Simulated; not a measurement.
Consider the cleavage of the Ga–Al bond: `CO[CH2][AlH][GaH2]` + `CNC` → `C[N](C)[GaH2]` + `CO[CH2][AlH2]`.

Computed with an electronic-structure code on PBE0-D4/def2-TZVP structures; ΔE is electronic, products minus reactants. CBS: MP2 limit from def2 TZ/QZ plus the TZ coupled-cluster correction, frozen cores. Functionals use def2-TZVPP. B3LYP here is the variant with VWN-RPA as its local correlation; programs differ in this. For Ga outer-core shells are correlated without core-valence functions, which leaves a few kJ/mol of doubt a bond. Scalar relativity is left out up to krypton. Each species was taken in one conformer, which may not be the lowest. Close contacts that the SMILES don't draw, and that count in the energies: Ga···O 2.22 Å in `CO[CH2][AlH][GaH2]`.

| level | ΔE (eV) |
| --- | --- |
| revPBE | -0.09 |
| BLYP | -0.20 |
| PBE0 | -0.02 |
| B3LYP | -0.16 |

Q: What does CCSD(T)/CBS give? (Estimate.)

A: Computed: -0.13 eV. The listed levels differ from it by 0.04, -0.07, 0.11, -0.03 eV.

Largest T1 diagnostic among the species: 0.015.

Leaving LDA and LC-ωPBE aside and taking each functional with its dispersion term where it has one, the values, not all of them listed here, spread over 0.18 eV, from B2PLYP to PBE0-D4. LDA lies +0.05 eV from PBE without D4. From BLYP to BHLYP (50 % exact exchange), in def2-TZVPP and without D4, ΔE moves by +0.07 eV.

CCSD(T)/CBS has its own doubt, a few kJ/mol and more with outer-core shells, so smaller differences from it don't rank the levels.

Wall-clock times of runs on species here (10 to 13 atoms): PBE0-D4/def2-TZVPP single point (4 runs), 1.8 to 4.2 s each on 2 to 4 threads, plus one NVIDIA H100 GPU for one of the runs; PBE0-D4/def2-TZVP vibrational analysis (4 runs), 67 s to 3.2 min each on 2 to 4 threads, plus one NVIDIA H100 GPU for one of the runs. They ran on AMD EPYC 7R13 or Arm Neoverse V1 (where recorded). Some hosts and some GPUs were shared, so the times are rough. The program was a development build.
